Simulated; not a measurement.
Input (B3LYP-D3(BJ)/def2-TZVP):

Input:
```yaml
crystal:
  periodic: [false, false, false]
  atoms:
    - {symbol: O, position_ang: [0.02767479, -0.01117576, -0.55099018]}
    - {symbol: H, position_ang: [-0.00320759, 0.00146261, 0.49851858]}
basis:
  gaussian:
    orbitals: def2-TZVP
hamiltonian:
  xc: b3lyp
  dispersion: d3bj
total_charge: 1
magnetization: {spin_polarized: true, initial_magnetization: 2}
relax: {f_tol: 0.002, max_steps: 150}
```

End of the output:

```
mean field: 0.07 GiB planned
mean field evaluation 1: about -2045.2436 eV, gradient 3.3e1 eV
mean field evaluation 2: about -2045.6797 eV, gradient 2.9e1 eV
mean field evaluation 4: about -2048.5645 eV, gradient 1.7e-1 eV
mean field evaluation 8: about -2048.5659 eV, gradient 3.9e-3 eV
mean field -2048.56588360 eV, -75.2834076545 hartree, gradient 2.9e-6 eV, S^2 2.005311; 0 other end points of the search recorded, 0 dependent functions left out
the calculation of the forces begins
reference -2048.56597403 eV, -75.2834109776 hartree; 5, 3 occupied and 32, 34 virtual orbitals, 195 factors
relax step   1: F+E_penalty+E_count = -2048.57259021 eV  Δ(F+E_penalty+E_count) = +0.000e0 eV  max|allowed force component| = 2.886e-1 eV/Å  Δτ_max = 0.0000 Å  (27 SCF iters, accepted)
these checks for a lower state are left out or cut short: starts, cluster_reference, orbital_swaps, neighbouring_geometries, increment
integrals: 0.00 GiB planned
195 factors; their error is unknown
mean field: 0.07 GiB planned
mean field evaluation 16: about -2048.5658 eV, gradient 2.5e-4 eV
mean field -2048.56701165 eV, -75.2834491097 hartree, gradient 7.5e-6 eV, S^2 2.005244; 0 other end points of the search recorded, 0 dependent functions left out
the calculation of the forces begins
reference -2048.56710208 eV, -75.2834524328 hartree; 5, 3 occupied and 32, 34 virtual orbitals, 195 factors
relax step   2: F+E_penalty+E_count = -2048.57371579 eV  Δ(F+E_penalty+E_count) = -1.126e-3 eV  max|allowed force component| = 1.212e-1 eV/Å  Δτ_max = 0.0027 Å  (30 SCF iters, accepted)
these checks for a lower state are left out or cut short: starts, cluster_reference, orbital_swaps, neighbouring_geometries, increment
integrals: 0.00 GiB planned
195 factors; their error is unknown
mean field: 0.07 GiB planned
mean field -2048.56724707 eV, -75.2834577612 hartree, gradient 7.5e-6 eV, S^2 2.005196; 0 other end points of the search recorded, 0 dependent functions left out
the calculation of the forces begins
reference -2048.56733751 eV, -75.2834610845 hartree; 5, 3 occupied and 32, 34 virtual orbitals, 195 factors
relax step   3: F+E_penalty+E_count = -2048.57394959 eV  Δ(F+E_penalty+E_count) = -2.338e-4 eV  max|allowed force component| = 2.920e-3 eV/Å  Δτ_max = 0.0020 Å  (30 SCF iters, accepted)
these checks for a lower state are left out or cut short: starts, cluster_reference, orbital_swaps, neighbouring_geometries, increment
integrals: 0.00 GiB planned
195 factors; their error is unknown
mean field: 0.07 GiB planned
mean field evaluation 32: about -2048.5661 eV, gradient 4.1e-5 eV
mean field -2048.56724709 eV, -75.2834577617 hartree, gradient 7.5e-6 eV, S^2 2.005198; 0 other end points of the search recorded, 0 dependent functions left out
the calculation of the forces begins
reference -2048.56733752 eV, -75.2834610850 hartree; 5, 3 occupied and 32, 34 virtual orbitals, 195 factors
relax step   4: F+E_penalty+E_count = -2048.57394966 eV  Δ(F+E_penalty+E_count) = -7.366e-8 eV  max|allowed force component| = 1.955e-3 eV/Å  Δτ_max = 0.0001 Å  (32 SCF iters, accepted)
integrals: 0.00 GiB planned
195 factors; their error is unknown
mean field: 0.07 GiB planned
mean field -2048.56724709 eV, -75.2834577617 hartree, gradient 7.5e-6 eV, S^2 2.005198; 1 other end points of the search recorded, 0 dependent functions left out
the calculation of the forces begins
reference -2048.56733752 eV, -75.2834610850 hartree; 5, 3 occupied and 32, 34 virtual orbitals, 195 factors
Total energy: -2048.57404009 eV, -75.2837074000 hartree
Atom 0 at     0.027539    -0.011120    -0.546365 Å, force    -0.000058     0.000024     0.001955 eV/Å
Atom 1 at    -0.003071     0.001407     0.493893 Å, force     0.000058    -0.000024    -0.001955 eV/Å
Dipole moment:    -0.012617     0.005164     0.428785 e Å
```
